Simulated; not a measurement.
Values are calculated unless marked as measured or tabulated.
Neutral astatine, configuration [Hg] 6p5.

Level of theory: scalar-relativistic Kohn-Sham, SCAN, spin-polarised, spherical densities, finite nucleus; open shells are filled with parallel spins first (spin-orbit coupling, left out, can overturn this in heavy ions); meta-GGA in the generalised Kohn-Sham scheme; Fermi nuclear charge, rms radius 5.5391 fm (a radial shooting solver on a logarithmic mesh with Libxc functionals).

Energy parts (hartree):
part                       energy
total                 -22863.4633
kinetic                26103.5957
electron-nucleus      -57273.7139
Hartree                 8719.3392
exchange-correlation    -412.6844

Orbitals (lengths in bohr, moments of r in powers of bohr; <r^-3> diverges for s and p1/2; r(90%) holds 90 % of the orbital's charge):
orbital	occ.	eigenvalue (hartree)	<r^-3>	<r^4>	r(90%)	<r>
1s up	1	-3526.754	-	2.956e-07	0.0281	0.01529
1s down	1	-3526.754	-	2.956e-07	0.0281	0.01529
2s up	1	-640.5610	-	0.00004195	0.100	0.06428
2s down	1	-640.5606	-	0.00004195	0.100	0.06428
2p up	3	-544.8111	34190	0.00003572	0.0961	0.05882
2p down	3	-544.8105	34190	0.00003572	0.0961	0.05882
3s up	1	-156.8153	-	0.001492	0.243	0.1658
3s down	1	-156.8148	-	0.001492	0.243	0.1658
3p up	3	-129.5124	8049	0.001698	0.252	0.1684
3p down	3	-129.5118	8049	0.001698	0.252	0.1684
3d up	5	-102.8342	951.2	0.001309	0.237	0.1529
3d down	5	-102.8336	951.2	0.001309	0.237	0.1529
4s up	1	-37.20134	-	0.03173	0.519	0.3631
4s down	1	-37.20068	-	0.03173	0.519	0.3631
4p up	3	-28.22129	2019	0.04290	0.561	0.3880
4p down	3	-28.22068	2019	0.04290	0.561	0.3880
4d up	5	-18.17026	213.8	0.05653	0.603	0.4063
4d down	5	-18.16943	213.8	0.05653	0.603	0.4063
4f up	7	-7.21824	44.96	0.08110	0.657	0.4178
4f down	7	-7.21700	44.96	0.08110	0.657	0.4178
5s up	1	-6.96688	-	0.6943	1.12	0.7903
5s down	1	-6.96622	-	0.6950	1.12	0.7905
5p down	3	-4.38401	405.2	1.188	1.28	0.8952
5p up	3	-4.38368	405.6	1.190	1.28	0.8951
5d up	5	-1.48532	30.91	3.460	1.67	1.124
5d down	5	-1.48293	31.00	3.383	1.67	1.121
6s up	1	-0.74538	-	29.64	2.87	1.976
6s down	1	-0.71258	-	28.69	2.85	1.958
6p up	3	-0.26927	40.10	97.92	3.87	2.599
6p down	2	-0.23722	39.15	108.1	3.97	2.641

The highest occupied level is 6p down at -6.455 eV. The electron density at the nucleus is 3.805e+06 e/bohr^3 (large components only). For comparison, the ionisation energy in NIST's Atomic Spectra Database is 9.318 eV (measured). In exact Kohn-Sham theory the highest level is minus the ionisation energy, but local and semilocal functionals leave it too shallow, through self-interaction and a potential that decays too fast; potentials with the right tail come closer. Spin moment in Bohr magnetons: 1. The spin density at the nucleus is -10.34 e/bohr^3 (1s -0.26, 2s 0.10, 3s 0.51, 4s 0.82, 5s 2.89, 6s -14.39). Summed over all electrons, <r^2> = 75.98 bohr^2, which gives a Langevin (diamagnetic) susceptibility term of -60.2 x 10^-6 cm^3/mol.

Time and hardware: the calculation behind this took 0.35 s of wall time on one thread (processor not recorded).
